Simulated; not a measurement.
Fractional charge and spin in the 6s shell of uranium: the spin-up occupation runs from 0 to 1 and the spin-down occupation from 0 to 1; the fullest corner is U3+, [Xe] 4f14 5d10 5f(up 1.5, down 1.5) 6p6 6s(up 1, down 1). Calculated with a radial shooting solver on a logarithmic mesh with Libxc functionals: scalar-relativistic Kohn-Sham, PBEsol, spin-polarised, spherical densities, finite nucleus; Fermi nuclear charge, rms radius of each element as measured or else 0.836 A^(1/3) + 0.57 fm. Energy (eV) minus the two flat planes that join the four corners (they meet along the diagonal where the two added fractions sum to one electron); zero is where a piecewise linear energy would lie.

\begin{tabular}{lrrrrr}
down \ up & 0 & 0.25 & 0.5 & 0.75 & 1 \\ \hline
0 & 0.000 & -1.287 & -1.712 & -1.280 & 0.000 \\
0.25 & -1.287 & -1.658 & -1.175 & 0.156 & -1.229 \\
0.5 & -1.712 & -1.175 & 0.207 & -1.127 & -1.633 \\
0.75 & -1.280 & 0.156 & -1.127 & -1.583 & -1.220 \\
1 & 0.000 & -1.229 & -1.633 & -1.220 & 0.000 \\
\end{tabular}

Corners above the fullest one (they belong to U4+ and the next ion): (up 1, down 0) 76.882 eV, (up 0, down 1) 76.882 eV, (up 0, down 0) 167.98 eV. With half an added electron in each spin the energy lies 0.207 eV from the planes, and with half an added electron in spin up alone -1.712 eV. The planes are only a guide here: the flat-plane condition holds for ground states with one frontier orbital, while this shell lies below other occupied shells, so the corners above the fullest one are inner-hole states and not the ground states of those ions.

Timing: 15 timed runs behind this took 0.29 to 0.32 s of wall time each (median 0.31 s), on one thread (processor not recorded).
